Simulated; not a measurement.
# A relaxation, step by step

CH7BClN, singlet, PBE0-D4/def2-TZVP. Settings:

```yaml
hamiltonian: {xc: pbe0, dispersion: d4}
relax: {f_tol: 0.005, max_steps: 200}
```

Start, a step off a saddle point along its unstable mode:

B1  (-1.187, -0.494, 0.105)
Cl2  (0.792, -2.401, 0.611)
H3  (-1.320, -0.884, -1.031)
H4  (-1.892, -0.936, 0.985)
H5  (0.616, -1.179, 0.651)
N6  (-0.138, 0.355, 0.421)
C7  (0.657, 1.060, -0.572)
H8  (-0.096, 0.760, 1.355)
H9  (0.092, 1.921, -0.930)
H10  (1.617, 1.402, -0.178)
H11  (0.859, 0.398, -1.417)
(Å)

```json
{"step": "1", "energy less the last (meV)": "479.1", "largest force component (eV/Å)": "3.245"}
{"step": "2", "energy less the last (meV)": "184.2", "largest force component (eV/Å)": "0.819"}
{"step": "3", "energy less the last (meV)": "106.1", "largest force component (eV/Å)": "0.596"}
{"step": "4", "energy less the last (meV)": "68.8", "largest force component (eV/Å)": "0.615"}
{"step": "5", "energy less the last (meV)": "44.1", "largest force component (eV/Å)": "0.394"}
{"step": "6", "energy less the last (meV)": "34.4", "largest force component (eV/Å)": "0.560"}
{"step": "7", "energy less the last (meV)": "23.9", "largest force component (eV/Å)": "0.337"}
{"step": "8", "energy less the last (meV)": "10.5", "largest force component (eV/Å)": "0.322"}
{"step": "9", "energy less the last (meV)": "6.6", "largest force component (eV/Å)": "0.293"}
{"step": "10", "energy less the last (meV)": "2.3", "largest force component (eV/Å)": "0.069"}
{"step": "11 (rejected trial)", "energy less the last (meV)": "2.6", "largest force component (eV/Å)": "0.142"}
{"step": "12", "energy less the last (meV)": "1.2", "largest force component (eV/Å)": "0.037"}
{"step": "13", "energy less the last (meV)": "0.5", "largest force component (eV/Å)": "0.053"}
{"step": "14", "energy less the last (meV)": "0.3", "largest force component (eV/Å)": "0.028"}
{"step": "15", "energy less the last (meV)": "0.1", "largest force component (eV/Å)": "0.007"}
{"step": "16", "energy less the last (meV)": "0.0", "largest force component (eV/Å)": "0.022"}
{"step": "17", "energy less the last (meV)": "0.0", "largest force component (eV/Å)": "0.009"}
{"step": "18", "energy less the last (meV)": "0.0", "largest force component (eV/Å)": "0.003"}
```

Step 6, positions (Å) and forces (eV/Å):

```tsv
atom	x	y	z	Fx	Fy	Fz
B1	-1.425	-0.360	0.043	0.060	-0.093	0.036
Cl2	1.653	-2.389	0.779	-0.491	0.560	-0.047
H3	-1.592	-0.673	-1.101	-0.006	0.023	0.016
H4	-2.166	-0.697	0.920	0.015	0.027	-0.024
H5	0.765	-1.413	0.678	0.484	-0.508	0.037
N6	-0.291	0.380	0.375	-0.132	0.018	-0.062
C7	0.630	0.993	-0.565	0.065	0.008	-0.041
H8	-0.190	0.712	1.323	0.025	-0.002	0.023
H9	0.306	2.004	-0.836	0.063	-0.057	0.035
H10	1.637	1.053	-0.142	-0.064	-0.031	-0.042
H11	0.673	0.390	-1.474	-0.019	0.054	0.068
```

Step 14, positions (Å) and forces (eV/Å):

```tsv
atom	x	y	z	Fx	Fy	Fz
B1	-1.446	-0.384	0.011	0.015	-0.002	0.001
Cl2	1.761	-2.199	0.953	-0.028	0.026	-0.007
H3	-1.616	-0.681	-1.135	-0.009	0.001	0.002
H4	-2.179	-0.736	0.887	-0.005	0.000	0.003
H5	0.792	-1.373	0.708	0.027	-0.026	0.011
N6	-0.331	0.378	0.343	0.013	0.009	-0.010
C7	0.621	0.966	-0.579	0.019	-0.004	0.007
H8	-0.207	0.678	1.299	-0.011	-0.008	-0.003
H9	0.524	2.055	-0.607	0.005	-0.014	-0.002
H10	1.650	0.719	-0.299	-0.027	0.008	-0.009
H11	0.432	0.575	-1.579	0.000	0.009	0.008
```

Step 15, positions (Å) and forces (eV/Å):

```csv
atom,x,y,z,Fx,Fy,Fz
B1,-1.449,-0.383,0.007,-0.004,0.005,0.006
Cl2,1.771,-2.192,0.975,0.000,0.002,-0.001
H3,-1.628,-0.671,-1.140,0.004,0.001,0.002
H4,-2.179,-0.738,0.884,0.007,0.000,-0.003
H5,0.797,-1.379,0.713,-0.002,0.000,0.003
N6,-0.330,0.375,0.339,0.002,-0.001,-0.004
C7,0.621,0.966,-0.582,-0.006,-0.001,-0.003
H8,-0.203,0.668,1.297,-0.005,-0.005,-0.004
H9,0.530,2.056,-0.597,0.002,-0.002,0.001
H10,1.648,0.710,-0.311,0.001,-0.001,-0.001
H11,0.422,0.589,-1.585,0.001,0.002,0.004
```

Last step (18):

```xyz
11
angstrom
B -1.4486 -0.3834 0.0049
Cl 1.7723 -2.1849 0.9874
H -1.6304 -0.6664 -1.1430
H -2.1755 -0.7433 0.8830
H 0.7950 -1.3786 0.7195
N -0.3298 0.3728 0.3366
C 0.6197 0.9664 -0.5843
H -0.2003 0.6612 1.2958
H 0.5381 2.0566 -0.5882
H 1.6471 0.6994 -0.3227
H 0.4124 0.6002 -1.5891
```

The run took about 43 s on 4 CPU threads of an Arm Neoverse V1 (shared host).
